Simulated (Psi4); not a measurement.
Input for Psi4:
```
memory 2 GB

molecule mol {
0 1
I    -0.937377    2.256308   -0.767222
Ge   -0.000000   -0.000000    0.000000
I    -1.748439   -1.829210   -0.393937
I     0.567732    0.115212    2.494522
I     2.118083   -0.542311   -1.333362
}

set {
  basis def2-svp
  reference rks
  scf_type pk
  puream true
  d_convergence 1e-8
  dft_radial_points 99
  dft_spherical_points 590
}

energy('r2scan')
print_variables()
```

Problem. Give the dipole moment at the level R2SCAN/def2-SVP (Psi4).

Solution. 0.00 D

Problem. What nuclear repulsion energy does R2SCAN/def2-SVP give?

Solution. 1135.7580 Eh

Problem. What is the computed number of basis functions (R2SCAN/def2-SVP)?

Solution. 136

Problem. Give the total energy at the level R2SCAN/def2-SVP.

Solution. -3268.169067 Ha
